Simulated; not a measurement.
def2 core potentials replace the inner electrons of Sn.

B3LYP has the VWN-RPA correlation part, as in Gaussian. 

Cartesian coordinates (Å):
```xyz
63

Sn     2.1316    -0.0126     0.8083
Sn     0.5209     2.8695     0.7849
Sn    -2.6473     2.9202    -0.0964
Sn    -4.4245     0.1881     0.3446
Sn    -2.8504    -2.7010     0.3586
Sn     0.3184    -2.7371     1.2414
O      1.2916     1.4634     2.1266
O     -1.3750     3.0904     1.6156
O     -3.6943     1.8248     1.4085
O     -3.8076    -1.3047     1.6621
O     -1.5844    -2.6842     2.0845
O      1.1959    -1.1916     2.3426
Sn     0.4131     0.2848     3.6968
Sn    -2.4576     2.0558     3.1559
Sn    -2.5808    -1.3400     3.4309
O     -1.4301     0.2645     2.6248
O     -0.6941     2.0007     4.3967
O     -3.5163     0.4638     4.1514
O     -0.8104    -1.2121     4.6570
O      1.4664     1.4837    -0.5045
O     -0.7473     2.8644    -0.9370
O     -3.5097     1.3641    -1.1829
O     -3.6051    -1.2796    -0.9664
O     -0.9548    -2.9174    -0.4653
O      1.3549    -1.6499    -0.2499
Sn     0.2669     1.5058    -2.2808
Sn    -2.7274    -0.1103    -2.5497
Sn     0.1445    -1.8726    -2.0060
O     -0.9015    -0.0882    -1.4677
O     -1.5029     1.3834    -3.5105
O     -1.6372    -1.8446    -3.2262
O      1.1799    -0.2909    -3.0353
H      1.3954     4.3329     0.9232
H     -3.4251     4.3994    -0.4549
H     -6.1306     0.2438     0.2626
H     -3.7354    -4.1582     0.2384
H      1.0860    -4.2178     1.6204
H      1.6839     0.3331     4.8515
H     -3.2475     3.3805     3.9097
H     -3.4595    -2.4647     4.3849
H     -0.4093     2.6646     5.0535
H     -4.3219     0.5374     4.6982
H     -0.5705    -1.7797     5.4144
H      1.1336     2.6504    -3.2237
H     -4.0039    -0.1541    -3.6961
H      0.9227    -3.2101    -2.7513
H     -1.7230     1.9306    -4.2884
H     -1.8293    -2.4037    -4.0030
H      2.1346    -0.3445    -3.2774
C      4.2766    -0.1207     0.3860
C      4.3602    -0.2469    -1.1023
C      4.3215    -1.5182    -1.7192
C      4.3227    -1.6350    -3.1165
C      4.3561    -0.4812    -3.9223
C      4.4034     0.7894    -3.3178
C      4.4022     0.9051    -1.9202
H      4.6581    -0.9982     0.9406
H      4.7189     0.8086     0.7911
H      4.2898    -2.4245    -1.0959
H      4.3090    -2.6316    -3.5828
H      4.3703    -0.5730    -5.0186
H      4.4524     1.6942    -3.9419
H      4.4334     1.9020    -1.4546
```
Charge +2, spin multiplicity 1.

### Question
What is the computed vertical electron affinity (Delta-SCF), HOMO, LUMO, total energy and HOMO–LUMO gap (B3LYP-D3(BJ)/def2-SVP // PBE-D3(BJ)/def2-SVP)?

### Answer

```yaml
vertical electron affinity (Delta-SCF): 6.51 eV
HOMO: -11.44 eV
LUMO: -7.60 eV
total_energy: -4357.2935 Ha
HOMO–LUMO gap: 3.85 eV
```
